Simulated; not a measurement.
Consider the formal exchange of groups at a B–Si bond: `NB[SiH2][SeH]` + `C/C(Br)=C\F` → `C/C(BN)=C\F` + `[SeH][SiH2]Br`.

Isolated molecules relaxed with PBE0-D4/def2-TZVP; ΔE leaves out vibrations. CCSD(T)/CBS adds triple-zeta CCSD(T) − MP2 to the extrapolated MP2 energy (def2 sets, frozen cores). Double bonds are as drawn, so ΔE can hold a change between cis and trans. DFT in def2-TZVPP. B3LYP here is the variant with VWN-RPA as its local correlation; programs differ in this. For Br, Se outer-core shells are correlated without core-valence functions, which leaves a few kJ/mol of doubt a bond. Scalar relativity is left out up to krypton. Each species was taken in one conformer, which may not be the lowest.

`NB[SiH2][SeH]`:

```xyz
10

N     1.456    0.089   -1.093
B     0.960    0.114    0.200
Si   -0.832   -0.699    0.619
Se   -2.319    0.971    1.147
H     2.332    0.513   -1.353
H     0.985   -0.356   -1.864
H     1.605    0.665    1.045
H    -0.838   -1.547    1.841
H    -1.371   -1.522   -0.506
H    -1.976    1.771   -0.037
```

`C/C(Br)=C\F`:

Z-matrix (Å, degrees):
```
C
C 1 1.483
H 1 1.093 2 110.7
H 1 1.093 2 110.7 3 -119.2
H 1 1.091 2 110.1 3 120.4
Br 2 1.890 1 116.6 3 59.6
C 2 1.323 1 126.5 3 -120.4
F 7 1.338 2 120.9 1 -0.0
H 7 1.082 2 125.7 1 180.0
```

`C/C(BN)=C\F`:

Cartesian coordinates in Å:
```
C 0.244 -0.561 -1.340
C -0.149 -0.488 0.105
B -0.063 0.821 0.928
N 0.391 2.006 0.352
C -0.596 -1.551 0.766
F -0.734 -2.761 0.209
H -0.375 0.111 -1.943
H 0.141 -1.566 -1.748
H 1.283 -0.248 -1.475
H -0.387 0.839 2.083
H 0.457 2.870 0.860
H 0.681 2.081 -0.608
H -0.893 -1.554 1.809
```

`[SeH][SiH2]Br`:

```xyz
6

Se    0.347    0.809   -1.597
Si   -0.166    0.141    0.503
Br    1.371   -1.182    1.408
H     0.128   -0.534   -2.148
H    -1.438   -0.614    0.527
H    -0.242    1.380    1.307
```

CCSD(T)/CBS gives -191.3 kJ/mol.

Task: Another level gave -186.7 kJ/mol. Which?
A. HF/def2-TZVPP
B. r2SCAN-D4/def2-TZVPP
C. PBE-D4/def2-TZVPP
D. B3LYP/def2-TZVPP

Result: D. B3LYP -186.7, r2SCAN-D4 -191.3, PBE-D4 -177.1, HF/def2-TZVPP -205.3 kJ/mol.

Largest T1 diagnostic among the species: 0.012.

From PBE to PBE0 (25 % exact exchange), in def2-TZVPP and without D4, ΔE moves by −8.8 kJ/mol. In def2-TZVPP, CCSD(T) changes the Hartree–Fock value by +21.4 kJ/mol (the triples alone add +2.8 kJ/mol) and MP2 changes it by +12.1 kJ/mol.

CCSD(T)/CBS has its own doubt, a few kJ/mol and more with outer-core shells, so smaller differences from it don't rank the levels.

Wall times of runs on species here (6 to 13 atoms): PBE-D4/def2-TZVPP single point (4 runs), 2.4 to 3.2 s each; PBE0-D4/def2-TZVPP single point (4 runs), 2.9 to 3.9 s each; r2SCAN-D4/def2-TZVPP single point (4 runs), 4.8 to 6 s each; PBE0-D4/def2-TZVP relaxation (4 runs), 24 to 55 s each; PBE0-D4/def2-TZVP vibrational analysis (2 runs), 2.1 to 2.5 min each; CCSD(T)/def2-TZVPP single point (4 runs), 98 s to 6 min each. They ran on 2 to 4 threads of Arm Neoverse V1 (where recorded). Some hosts were shared, and the program was a development build.
